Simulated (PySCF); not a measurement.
Al(All)(Cl)(OH) (C3H6AlClO), SMILES C=C[CH2][Al]([OH])[Cl]. Atoms are numbered in the order given.

```xyz
12

Al     0.0837    -0.2938     0.6300
C     -0.0439    -1.2785    -1.0453
C      0.0928    -0.1898    -2.0716
C      1.2433     0.2629    -2.5930
H     -0.9933    -1.8249    -1.1502
H      0.7921    -1.9949    -1.0926
H     -0.8402     0.3098    -2.3635
H      2.2069    -0.1899    -2.3356
H      1.2564     1.0937    -3.3026
Cl    -1.4855     0.9624     1.2874
O      1.5310    -0.3592     1.5172
H      1.7439     0.1709     2.2908
```

The structure is a stationary point at B3LYP-D3(BJ)/def2-SVP. The values are those of a single conformer.

Level of theory: PySCF with ωB97X/def2-TZVP.

ESP charges are fitted to the potential on shells at 1.4 to 2.0 van der Waals radii. Atomic charges (e):

| atom | Löwdin | IAO | ESP fit | meta-Löwdin |
|---|---|---|---|---|
| Al1 | -0.25 | 1.18 | 0.82 | 1.05 |
| C2 | -0.35 | -0.64 | -0.42 | -0.51 |
| C3 | -0.22 | -0.11 | 0.01 | -0.08 |
| C4 | -0.22 | -0.34 | -0.55 | -0.29 |
| H5 | 0.15 | 0.16 | 0.11 | 0.13 |
| H6 | 0.16 | 0.16 | 0.16 | 0.13 |
| H7 | 0.15 | 0.15 | 0.11 | 0.12 |
| H8 | 0.13 | 0.14 | 0.22 | 0.11 |
| H9 | 0.12 | 0.15 | 0.20 | 0.12 |
| Cl10 | 0.27 | -0.38 | -0.32 | -0.36 |
| O11 | -0.12 | -0.83 | -0.74 | -0.78 |
| H12 | 0.18 | 0.37 | 0.41 | 0.35 |
